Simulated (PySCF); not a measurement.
BBr2, charge -1, multiplicity 1. Atoms are numbered in the order given.

```xyz
3

B      0.0000     0.0000    -1.2262
Br     0.0000     1.6762     0.0876
Br     0.0000    -1.6762     0.0876
```
Charge -1, spin multiplicity 1.

The structure is a stationary point at B3LYP-D3(BJ)/def2-SVPD.

Method: PBE/def2-TZVPD (PySCF).

Mulliken values depend strongly on the basis, most of all with diffuse functions as here. Atomic charges (e):

| atom | IAO | meta-Löwdin | Mulliken |
|---|---|---|---|
| B1 | … | -0.39 | -0.41 |
| Br2 | … | -0.30 | -0.30 |
| Br3 | … | -0.30 | -0.30 |

Task: Complete the blanks. (Estimate from the structure and the level; the computed values follow.)

Result: 
- B1, IAO: -0.47
- Br2, IAO: -0.27
- Br3, IAO: -0.27
